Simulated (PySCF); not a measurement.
Choosing a molecule for a target property.

Each SMILES stands for a single optimised conformer of the isolated species, non-relativistic unless stated. Electronic properties by PySCF.

The conformers computed, where there is a choice (atom-mapped SMILES and torsion angles):
- `[CH3:1][Si:2]([CH3:3])([OH:4])[SH:5]`: H–O4–Si2–C1 65°, H–S5–Si2–C1 113°
- `[CH3:1]/[CH:2]=[C:3](\[CH3:4])[C:5]([NH2:6])=[O:7]`: C2–C3–C5–N6 -35°, H–N6–C5–C3 -179°, H–N6–C5–C3 -8°
- `[CH3:1][C:2]([CH3:3])([CH3:4])[N:5]=[C:6]=[O:7]`: C1–C2–N5–C6 -61°
- `[CH2:1]=[CH:2]/[CH:3]=[C:4](/[F:5])[C:6](=[CH2:7])[F:8]`: C1–C2–C3–C4 180°, C3–C4–C6–C7 180°
- `[CH:1]#[C:2][CH2:3][P@@H:4]([CH3:5])=[S:6]`: C2–C3–P4–C5 55°
- `[CH3:1][CH2:2]/[CH:3]=[CH:4]/[C:5]([NH2:6])=[O:7]`: C1–C2–C3–C4 -120°, C3–C4–C5–N6 -179°, H–N6–C5–C4 1°, H–N6–C5–C4 180°
- `[CH2:1]=[C:2]([F:3])/[CH:4]=[CH:5]/[CH:6]=[CH:7]\[F:8]`: C1–C2–C4–C5 180°, C4–C5–C6–C7 180°
- `[CH3:1][C:2]([CH3:3])=[C:4]=[P:5][C:6]([F:7])([F:8])[F:9]`: C4–P5–C6–F7 59°

Question: Wanted: electronic spatial extent ⟨r²⟩ about the centre of nuclear charge below 900 bohr² (CAM-B3LYP/def2-SVPD) and lowest triplet excitation (Tamm–Dancoff) above 5.8 eV (TDA CAM-B3LYP/def2-SVPD), at GFN2-xTB geometries. Which candidate meets both?
A. `C#CC[P@@H](C)=S`
B. `C(=C\C=C)(/F)C(=C)F`
C. `[Si](S)(O)(C)C`
D. `C/C=C(\C)C(N)=O`
E. `C=C1C[C@@H](F)/C1=C/F`
F. `CC(C)(C)N=C=O`

Answer: F. Computed values:
```csv
species,electronic spatial extent ⟨r²⟩ about the centre of nuclear charge,lowest triplet excitation (Tamm–Dancoff)
[Si](S)(O)(C)C,754 bohr²,5.65 eV
CC(C)(C)N=C=O,863 bohr²,6.05 eV
C/C=C(\C)C(N)=O,881 bohr²,3.90 eV
C=C1C[C@@H](F)/C1=C/F,974 bohr²,3.00 eV
C#CC[P@@H](C)=S,1052 bohr²,5.23 eV
C(=C\C=C)(/F)C(=C)F,1109 bohr²,2.56 eV
```

Question: Wanted: smallest rotational constant between 1.1 GHz and 2 GHz (GFN2-xTB) and dipole moment above 4 D (CAM-B3LYP/def2-SVPD), at GFN2-xTB geometries. Which candidate meets both?
A. `C=C/C=C(/F)C(=C)F`
B. `CC/C=C/C(N)=O`
C. `C=C1/C(=C\F)[C@@H](C1)F`
D. `CC(C)(C)N=C=O`
E. `C[Si](S)(O)C`
F. `C/C=C(\C)C(N)=O`

Answer: F. Computed values:
```
                species  smallest rotational constant  dipole moment
      C=C/C=C(/F)C(=C)F                     0.990 GHz         0.29 D
          CC/C=C/C(N)=O                     1.054 GHz         3.75 D
C=C1/C(=C\F)[C@@H](C1)F                     1.133 GHz         1.59 D
        C/C=C(\C)C(N)=O                     1.399 GHz         4.08 D
          CC(C)(C)N=C=O                     1.603 GHz         3.35 D
           C[Si](S)(O)C                     2.121 GHz         2.92 D
```

Question: Wanted: HOMO energy between -9 eV and -8.5 eV (CAM-B3LYP/def2-SVPD) and static isotropic polarisability below 80 au (CAM-B3LYP/def2-SVPD), at GFN2-xTB geometries. Which candidate meets both?
A. `C[Si](C)(O)S`
B. `CC(C)(C)N=C=O`
C. `C#CC[P@@H](C)=S`
D. `C(/C=C\F)=C\C(=C)F`
E. `C/C=C(\C)C(N)=O`
F. `FC(/C(F)=C\C=C)=C`

Answer: E. Computed values:
```csv
species,HOMO energy,static isotropic polarisability
CC(C)(C)N=C=O,-9.36 eV,69.8 au
C/C=C(\C)C(N)=O,-8.65 eV,73.0 au
C[Si](C)(O)S,-8.37 eV,75.2 au
C#CC[P@@H](C)=S,-7.92 eV,93.5 au
FC(/C(F)=C\C=C)=C,-7.82 eV,88.7 au
C(/C=C\F)=C\C(=C)F,-7.69 eV,90.8 au
```

Question: Wanted: lowest singlet excitation below 4.6 eV (TDDFT CAM-B3LYP/def2-SVPD) and HOMO–LUMO gap below 9 eV (CAM-B3LYP/def2-SVPD), at GFN2-xTB geometries. Which candidate meets both?
A. `C=C1C[C@@H](F)/C1=C/F`
B. `C=C/C=C(/F)C(=C)F`
C. `C#CC[P@@H](C)=S`
D. `CC(C)=C=PC(F)(F)F`
E. `CC(C)(C)N=C=O`
F. `C[Si](C)(O)S`

Answer: D. Computed values:
```
              species  lowest singlet excitation  HOMO–LUMO gap
    CC(C)=C=PC(F)(F)F                    4.22 eV        8.14 eV
    C=C/C=C(/F)C(=C)F                    4.90 eV        7.04 eV
C=C1C[C@@H](F)/C1=C/F                    5.39 eV        7.85 eV
      C#CC[P@@H](C)=S                    5.85 eV        8.87 eV
         C[Si](C)(O)S                    6.08 eV        9.04 eV
        CC(C)(C)N=C=O                    6.36 eV       10.17 eV
```

Timing: 9 timed runs behind this (TDDFT CAM-B3LYP/def2-SVPD; inputs of 13 to 16 atoms) needed 23 to 80 s of wall time each (median 41 s), on one thread of various Arm Neoverse processors (where recorded). Some hosts were shared, so the times are rough.
